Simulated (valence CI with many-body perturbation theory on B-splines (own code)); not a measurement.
## E1 line list for Og111+

Method: configuration interaction combined with many-body perturbation theory (CI+MBPT): five valence electrons over a frozen Dirac-Fock core [He], radial functions for each j: 11 s, 11 p, 10 d, 8 f, 5 g, 2 h, with the one-electron correlation potential Σ1, the two-electron term Σ2, the three-electron term Σ3, Breit, model QED; selected CI, second order for the rest, scaled by the run's own slope (own B-spline code, finite nucleus).

No measured spectrum was set against this ion. As an estimate, large intervals hold to a few tenths of a per cent, small ones and those within an open d or f shell to about a per cent. Among the levels kept, up to 5000 cm⁻¹ of a level comes from second order outside the variational space, and about a tenth of that is noise between levels of different J, which matters for small intervals. The start configuration was taken from a lighter ion of the sequence.

Lines 201 to 250 of 600 in falling wavelength, among levels below 41807 eV, chosen from the strongest by gf and those to the six lowest levels. Wavelengths and rates use the calculated energies. Electric multipoles are in the length gauge, E1 and E2 with the static RPA response of the core. Weak lines are less certain than strong ones. Lines between different terms over intervals too small for the method are left out, as are lines whose strength nearly cancels. The highest levels of a list are the least certain.

Levels are named by their leading jj configuration (3d3/2^4 stands for four electrons in 3d with j = 3/2), which in mixed levels can hold well under half, so a name can repeat and another be missing. Letters in brackets count levels of one name in rising energy.

| λ vac (Å) | Upper | Lower | A (s⁻¹) | S (a.u.) |
| --- | --- | --- | --- | --- |
| 2.978 | (2s^2 2p1/2^2 7s) J=1/2 | (2s^2 2p1/2^2 5p1/2) J=1/2 | 1.29e+13 | 3.36e-04 |
| 2.978 | (2s^2 2p1/2 2p3/2 3d3/2) J=1/2 [b] | (2s 2p1/2^2 2p3/2 3s) J=3/2 [b] | 2.18e+12 | 5.69e-05 |
| 2.970 | (2s^2 2p1/2^2 5d3/2) J=3/2 | (2s^2 2p1/2^2 4p3/2) J=3/2 | 4.38e+13 | 2.26e-03 |
| 2.952 | (2s^2 2p1/2^2 7p1/2) J=1/2 | (2s^2 2p1/2^2 5s) J=1/2 | 3.70e+13 | 9.38e-04 |
| 2.897 | (2s^2 2p1/2 2p3/2 3d3/2) J=3/2 [a] | (2s 2p1/2^2 2p3/2 3s) J=3/2 [a] | 1.16e+12 | 5.57e-05 |
| 2.884 | (2s^2 2p1/2 2p3/2 3d3/2) J=5/2 [b] | (2s 2p1/2^2 2p3/2 3s) J=3/2 [a] | 3.29e+12 | 2.34e-04 |
| 2.879 | (2s^2 2p1/2 2p3/2 3d3/2) J=3/2 [b] | (2s 2p1/2^2 2p3/2 3s) J=3/2 [a] | 5.43e+12 | 2.56e-04 |
| 2.877 | (2s^2 2p1/2^2 5f5/2) J=5/2 | (2s^2 2p1/2^2 4d3/2) J=3/2 | 3.83e+14 | 2.70e-02 |
| 2.864 | (2s^2 2p1/2 2p3/2 3d3/2) J=1/2 [b] | (2s 2p1/2^2 2p3/2 3s) J=3/2 [a] | 7.74e+12 | 1.79e-04 |
| 2.844 | (2s^2 2p1/2^2 5d5/2) J=5/2 | (2s^2 2p1/2^2 4p3/2) J=3/2 | 2.10e+14 | 1.43e-02 |
| 2.835 | (2s^2 2p1/2 2p3/2 3d3/2) J=5/2 [b] | (2s 2p1/2^2 2p3/2 3s) J=5/2 | 7.23e+11 | 4.88e-05 |
| 2.820 | (2s 2p1/2^2 2p3/2 3p3/2) J=3/2 [a] | (2s 2p1/2^2 2p3/2 3s) J=3/2 [b] | 5.72e+12 | 2.53e-04 |
| 2.799 | (2s 2p1/2^2 2p3/2 3p3/2) J=5/2 [a] | (2s 2p1/2^2 2p3/2 3s) J=3/2 [b] | 1.79e+13 | 1.16e-03 |
| 2.797 | (2s 2p1/2^2 2p3/2 3p3/2) J=3/2 [a] | (2s 2p1/2^2 2p3/2 3s) J=1/2 | 3.59e+12 | 1.55e-04 |
| 2.789 | (2s 2p1/2^2 2p3/2 3p3/2) J=1/2 [a] | (2s 2p1/2^2 2p3/2 3s) J=3/2 [b] | 3.60e+13 | 7.70e-04 |
| 2.766 | (2s 2p1/2^2 2p3/2 3p3/2) J=1/2 [a] | (2s 2p1/2^2 2p3/2 3s) J=1/2 | 2.31e+13 | 4.82e-04 |
| 2.754 | (2s^2 2p1/2^2 6d3/2) J=3/2 | (2s^2 2p1/2 2p3/2 3p1/2) J=3/2 [b] | 2.85e+12 | 1.18e-04 |
| 2.750 | (2s^2 2p1/2 2p3/2 3d3/2) J=3/2 [a] | (2s^2 2p1/2 2p3/2 3p1/2) J=3/2 [b] | 2.49e+13 | 1.02e-03 |
| 2.738 | (2s^2 2p1/2 2p3/2 3d3/2) J=1/2 [a] | (2s^2 2p1/2 2p3/2 3p1/2) J=3/2 [b] | 1.95e+13 | 3.96e-04 |
| 2.738 | (2s^2 2p1/2 2p3/2 3d3/2) J=5/2 [b] | (2s^2 2p1/2 2p3/2 3p1/2) J=3/2 [b] | 1.26e+14 | 7.64e-03 |
| 2.734 | (2s^2 2p1/2 2p3/2 3d3/2) J=3/2 [b] | (2s^2 2p1/2 2p3/2 3p1/2) J=3/2 [b] | 1.02e+14 | 4.12e-03 |
| 2.720 | (2s^2 2p1/2 2p3/2 3d3/2) J=1/2 [b] | (2s^2 2p1/2 2p3/2 3p1/2) J=3/2 [b] | 1.16e+14 | 2.29e-03 |
| 2.718 | (2s 2p1/2^2 2p3/2 3p3/2) J=3/2 [a] | (2s 2p1/2^2 2p3/2 3s) J=3/2 [a] | 2.06e+14 | 8.16e-03 |
| 2.712 | (2s 2p1/2^2 2p3/2 3p3/2) J=5/2 [b] | (2s 2p1/2^2 2p3/2 3s) J=3/2 [b] | 2.46e+14 | 1.45e-02 |
| 2.702 | (2s^2 2p1/2 2p3/2 3p3/2) J=3/2 [a] | (2s^2 2p1/2 2p3/2 3s) J=3/2 [b] | 1.84e+14 | 7.15e-03 |
| 2.702 | (2s^2 2p1/2 2p3/2 3p3/2) J=1/2 [a] | (2s^2 2p1/2 2p3/2 3s) J=3/2 [b] | 7.68e+13 | 1.49e-03 |
| 2.699 | (2s^2 2p1/2 2p3/2 3p3/2) J=3/2 [a] | (2s^2 2p1/2 2p3/2 3s) J=1/2 | 5.00e+13 | 1.94e-03 |
| 2.699 | (2s^2 2p1/2 2p3/2 3p3/2) J=1/2 [a] | (2s^2 2p1/2 2p3/2 3s) J=1/2 | 1.70e+14 | 3.30e-03 |
| 2.698 | (2s 2p1/2^2 2p3/2 3p3/2) J=5/2 [a] | (2s 2p1/2^2 2p3/2 3s) J=3/2 [a] | 1.09e+14 | 6.33e-03 |
| 2.692 | (2s^2 2p1/2 2p3/2 3p3/2) J=5/2 [a] | (2s^2 2p1/2 2p3/2 3s) J=5/2 | 1.46e+13 | 8.45e-04 |
| 2.692 | (2s^2 2p1/2 2p3/2 3p3/2) J=7/2 | (2s^2 2p1/2 2p3/2 3s) J=5/2 | 2.90e+14 | 2.24e-02 |
| 2.691 | (2s 2p1/2^2 2p3/2 3p3/2) J=7/2 | (2s 2p1/2^2 2p3/2 3s) J=5/2 | 2.91e+14 | 2.24e-02 |
| 2.690 | (2s^2 2p1/2 2p3/2 3p3/2) J=3/2 [a] | (2s^2 2p1/2 2p3/2 3s) J=5/2 | 4.05e+13 | 1.56e-03 |
| 2.690 | (2s 2p1/2^2 2p3/2 3p3/2) J=3/2 [b] | (2s 2p1/2^2 2p3/2 3s) J=3/2 [b] | 1.28e+14 | 4.93e-03 |
| 2.690 | (2s^2 2p1/2 2p3/2 3p3/2) J=5/2 [a] | (2s^2 2p1/2 2p3/2 3s) J=3/2 [a] | 2.77e+14 | 1.60e-02 |
| 2.689 | (2s^2 2p1/2^2 6d5/2) J=5/2 | (2s^2 2p1/2 2p3/2 3p1/2) J=3/2 [b] | 1.44e+12 | 8.28e-05 |
| 2.689 | (2s 2p1/2^2 2p3/2 3d3/2) J=5/2 [a] | (2s 2p1/2^2 2p3/2 3p1/2) J=3/2 [a] | 1.03e+14 | 5.94e-03 |
| 2.688 | (2s 2p1/2^2 2p3/2 3p3/2) J=1/2 [a] | (2s 2p1/2^2 2p3/2 3s) J=3/2 [a] | 2.11e+14 | 4.05e-03 |
| 2.688 | (2s^2 2p1/2 2p3/2 3p3/2) J=3/2 [a] | (2s^2 2p1/2 2p3/2 3s) J=3/2 [a] | 1.43e+13 | 5.48e-04 |
| 2.688 | (2s^2 2p1/2 2p3/2 3p3/2) J=1/2 [a] | (2s^2 2p1/2 2p3/2 3s) J=3/2 [a] | 4.24e+13 | 8.12e-04 |
| 2.687 | (2s^2 2p1/2^2 3d3/2) J=3/2 | (2s^2 2p1/2^2 3p1/2) J=1/2 | 2.21e+14 | 8.47e-03 |
| 2.686 | (2s 2p1/2^2 2p3/2 3p3/2) J=1/2 [b] | (2s 2p1/2^2 2p3/2 3s) J=3/2 [b] | 1.29e+13 | 2.47e-04 |
| 2.682 | (2s 2p1/2^2 2p3/2 3d3/2) J=3/2 [b] | (2s 2p1/2^2 2p3/2 3p1/2) J=3/2 [b] | 9.75e+13 | 3.71e-03 |
| 2.682 | (2s^2 2p1/2^2 3p3/2) J=3/2 | (2s^2 2p1/2^2 3s) J=1/2 | 2.96e+14 | 1.13e-02 |
| 2.681 | (2s 2p1/2^2 2p3/2 3d3/2) J=3/2 [b] | (2s 2p1/2^2 2p3/2 3p1/2) J=1/2 | 1.24e+14 | 4.70e-03 |
| 2.681 | (2s 2p1/2^2 2p3/2 3d3/2) J=5/2 [a] | (2s 2p1/2^2 2p3/2 3p1/2) J=5/2 | 1.19e+14 | 6.77e-03 |
| 2.680 | (2s 2p1/2^2 2p3/2 3d3/2) J=5/2 [b] | (2s 2p1/2^2 2p3/2 3p1/2) J=3/2 [b] | 2.23e+14 | 1.27e-02 |
| 2.680 | (2s 2p1/2^2 2p3/2 3d3/2) J=3/2 [a] | (2s 2p1/2^2 2p3/2 3p1/2) J=3/2 [a] | 1.77e+14 | 6.74e-03 |
| 2.677 | (2s 2p1/2^2 2p3/2 3d3/2) J=7/2 | (2s 2p1/2^2 2p3/2 3p1/2) J=5/2 | 2.23e+14 | 1.69e-02 |
| 2.674 | (2s 2p1/2^2 2p3/2 3p3/2) J=3/2 [a] | (2s 2p1/2^2 2p3/2 3s) J=5/2 | 5.82e+13 | 2.20e-03 |

Timing: the calculation behind this needed 81 s on one thread of Arm Neoverse V1. The host was shared with other jobs.
